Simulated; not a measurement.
Consider the substitution at a C–N bond: `S=C[NH][InH2]` + `OC=S` → `S=COC=S` + `[NH2][InH2]`.

Program: an electronic-structure code. Geometries: PBE0-D4/def2-TZVP. ΔE: electronic, gas phase. CCSD(T)/CBS adds triple-zeta CCSD(T) − MP2 to the extrapolated MP2 energy (def2 sets, frozen cores). This one scheme is used for every species. Functionals use def2-TZVPP. HSE06 is defined as in plane-wave codes. def2 core potentials past Kr. For In outer-core shells are correlated without core-valence functions, which leaves a few kJ/mol of doubt a bond. One conformer a species, not always the lowest.

```json
{"level": "revPBE-D4", "ΔE (eV)": "0.89"}
{"level": "HSE06-D4", "ΔE (eV)": "0.92"}
```

Task: What does CCSD(T)/CBS give? (Estimate.)

Result: the program gave: +0.83 eV. The listed levels differ from it by 0.06, 0.09 eV.

Largest T1 diagnostic among the species: 0.018.

From r2SCAN to r2SCAN0 (25 % exact exchange), in def2-TZVPP and without D4, ΔE moves by +0.03 eV. In def2-TZVPP, CCSD(T) changes the Hartree–Fock value by −0.16 eV (the triples alone add −0.02 eV) and MP2 changes it by −0.15 eV. Leaving LDA and LC-ωPBE aside and taking each functional with its dispersion term where it has one, the values, not all of them listed here, spread over 0.09 eV, from CAM-B3LYP-D4 to r2SCAN0-D4.

CCSD(T)/CBS has its own doubt, a few kJ/mol and more with outer-core shells, so smaller differences from it don't rank the levels.

Wall-clock times of runs on species here (5 to 8 atoms): revPBE-D4/def2-TZVPP single point (4 runs), 1 to 2.5 s each; PBE0-D4/def2-TZVP vibrational analysis (4 runs), 22 s to 2.4 min each. They ran on 2 to 4 threads of AMD EPYC 7B13 or Intel Xeon Platinum 8259CL (where recorded). Some hosts were shared, so the times are rough. The program was a development build.
